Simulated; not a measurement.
`C[S][SnH]([F])[Cl]` → `C[S][Sn][Cl]` + H–F  (stannylene formation by 1,1-elimination)

Gas-phase electronic energies from the program, PBE0-D4/def2-TZVP geometries. CBS: MP2 limit from def2 TZ/QZ plus the TZ coupled-cluster correction, frozen cores. This one scheme is used for every species. DFT in def2-TZVPP. HSE06 is defined as in plane-wave codes. def2 core potentials past Kr. For Sn outer-core shells are correlated without core-valence functions, which leaves a few kJ/mol of doubt a bond. Each species was taken in one conformer, which may not be the lowest.

```csv
level,ΔE (kJ/mol),difference from CCSD(T)/CBS
LDA (SPW92),22.3,0.0
PBE-D4,5.4,-16.9
revPBE-D4,-0.5,-22.8
HSE06-D4,16.4,-5.9
ωB97M-V,28.7,6.4
B2PLYP,7.8,-14.5
revPBE,-8.3,-30.6
HSE06,13.5,-8.8
CAM-B3LYP,21.8,-0.5
RPA@PBE/def2-TZVPP,16.5,-5.8
HF/def2-SVP,23.5,1.2
MP2/def2-TZVPP,13.5,-8.8
SCS-MP2/def2-TZVPP,16.1,-6.2
CCSD(T)/def2-TZVPP,22.0,-0.3
HF/def2-QZVPP,34.6,12.3
CCSD/CBS(def2),22.6,0.3
CCSD(T)/CBS,22.3,0
```

Largest T1 diagnostic among the species: 0.015.

In def2-TZVPP, CCSD(T) changes the Hartree–Fock value by −9.1 kJ/mol (the triples alone add −0.3 kJ/mol) and MP2 changes it by −17.6 kJ/mol. At CCSD(T), def2-SVP lies +5.9 kJ/mol from the extrapolated value and def2-TZVPP −0.3 kJ/mol.

CCSD(T)/CBS has its own doubt, a few kJ/mol and more with outer-core shells, so smaller differences from it don't rank the levels.

Wall-clock times of runs on species here (2 to 9 atoms): revPBE-D4/def2-TZVPP single point (3 runs), 0.15 to 4.4 s each; PBE0-D4/def2-TZVP vibrational analysis (2 runs), 1.2 s to 2.5 min each. They ran on 2 to 4 threads (processor not recorded). The program was a development build.
